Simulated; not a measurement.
`CC[C](=O)[ZnH]` + `COC(N)[SiH3]` → `N[CH]([SiH3])[ZnH]` + `CCC(=O)OC`  (formal exchange of groups at a Zn–C bond)

Program: an electronic-structure code. Geometries: PBE0-D4/def2-TZVP. ΔE: electronic, gas phase. CBS: MP2 limit from def2 TZ/QZ plus the TZ coupled-cluster correction, frozen cores. DFT in def2-TZVPP. Scalar relativity is left out up to krypton. Each species was taken in one conformer, which may not be the lowest.

`CC[C](=O)[ZnH]`:

```xyz
11

C     0.000    1.376    0.060
C    -0.009    0.144    0.952
C    -0.400   -1.104    0.197
O    -1.248   -1.859    0.618
Zn    0.404   -1.653   -1.558
H     0.361    2.251    0.602
H    -1.002    1.601   -0.312
H     0.654    1.236   -0.807
H    -0.681    0.263    1.807
H     1.002   -0.034    1.342
H     0.921   -2.221   -2.901
```

`COC(N)[SiH3]`:

Cartesian coordinates in Å:
```
C 0.960 0.569 1.812
O 0.999 0.131 0.473
C -0.265 -0.210 -0.045
N -1.144 0.937 -0.114
Si 0.071 -1.027 -1.731
H 1.980 0.830 2.094
H 0.312 1.443 1.925
H 0.598 -0.231 2.473
H -0.750 -0.940 0.624
H -1.049 1.465 -0.971
H -2.113 0.699 0.031
H 1.054 -2.138 -1.651
H 0.567 0.024 -2.661
H -1.219 -1.552 -2.258
```

`N[CH]([SiH3])[ZnH]`:

```xyz
11

N     0.681    1.431    0.384
C    -0.067    0.166    0.532
Si    0.797   -1.211   -0.385
Zn   -1.974    0.240    0.012
H     0.755    1.702   -0.588
H     0.231    2.198    0.869
H    -0.028   -0.131    1.589
H     2.202   -1.436    0.058
H     0.831   -0.906   -1.846
H     0.020   -2.471   -0.202
H    -3.448    0.419   -0.422
```

`CCC(=O)OC`:

Z-matrix (Å, degrees):
```
C
C 1 1.514
H 1 1.091 2 110.5
H 1 1.091 2 111.0 3 120.4
H 1 1.091 2 111.0 3 -120.3
C 2 1.503 1 112.9 3 -179.8
H 2 1.095 1 111.6 3 -58.8
H 2 1.094 1 111.7 3 58.9
O 6 1.341 2 111.0 1 -179.2
O 6 1.201 2 125.7 1 0.8
C 9 1.423 6 115.3 2 -179.9
H 11 1.088 9 105.9 6 179.8
H 11 1.091 9 110.7 6 -60.5
H 11 1.091 9 110.7 6 60.1
```

```csv
level,ΔE (kcal/mol)
PBE0-D4,-25.0
ωB97M-V,-24.1
HF/def2-QZVPP,-24.1
SCS-MP2/def2-QZVPP,-24.6
```

(1) What does CCSD(T)/CBS give? (Best estimate.)

Largest T1 diagnostic among the species: 0.016.

Answers

(1) Computed: -24.1 kcal/mol. The listed levels differ from it by -0.9, 0.0, 0.0, -0.5 kcal/mol.

From PBE to PBE0 (25 % exact exchange), in def2-TZVPP and without D4, ΔE moves by −1.3 kcal/mol.

CCSD(T)/CBS has its own doubt, a few kJ/mol, so smaller differences from it don't rank the levels.

Wall-clock times of runs on species here (11 to 14 atoms): PBE0-D4/def2-TZVPP single point (4 runs), 2.6 to 6.5 s each on 2 to 4 threads, plus one NVIDIA H100 GPU for one of the runs; B97M-V/def2-TZVPP single point, 16 s on 2 threads; PBE0-D4/def2-TZVP relaxation (4 runs), 27 to 57 s each on 2 to 4 threads, plus one NVIDIA H100 GPU for 2 of the runs; CCSD(T)/def2-TZVPP single point (2 runs), 11 s to 5.7 min each on 2 to 4 threads, plus one NVIDIA H100 GPU for one of the runs. They ran on AMD EPYC 7R13 or Arm Neoverse V1 (where recorded). Some hosts and some GPUs were shared with other jobs. The program was a development build.
